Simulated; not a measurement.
Removal energies from the berkelium ion Bk10+, [Hg] 5f(5/2: 3, 7/2: 0) 6p(1/2: 2, 3/2: 2), by Delta-SCF beside the eigenvalue of the level emptied. All-electron calculation, Dirac Kohn-Sham, PBE, spin-unpolarised, spherical densities, finite nucleus; Fermi nuclear charge, rms radius of each element as measured or else 0.836 A^(1/3) + 0.57 fm. Program: a radial shooting solver on a logarithmic mesh with Libxc functionals. Sub-shells are occupied by j as written (lower j first in brackets).

removed from,final configuration,Delta-SCF (eV),-eigenvalue (eV)
6p3/2,"[Hg] 5f(5/2: 3, 7/2: 0) 6p(1/2: 2, 3/2: 1)",161.20,153.36
5f5/2,"[Hg] 5f(5/2: 2, 7/2: 0) 6p(1/2: 2, 3/2: 2)",167.96,156.96
6p1/2,"[Hg] 5f(5/2: 3, 7/2: 0) 6p(1/2: 1, 3/2: 2)",181.63,173.00
6s1/2,"[Xe] 4f14 5d10 5f(5/2: 3, 7/2: 0) 6s1 6p(1/2: 2, 3/2: 2)",207.42,198.30

Run times: 5 timed runs behind this took 0.18 to 0.19 s of wall time each (median 0.19 s), on one thread (processor not recorded).
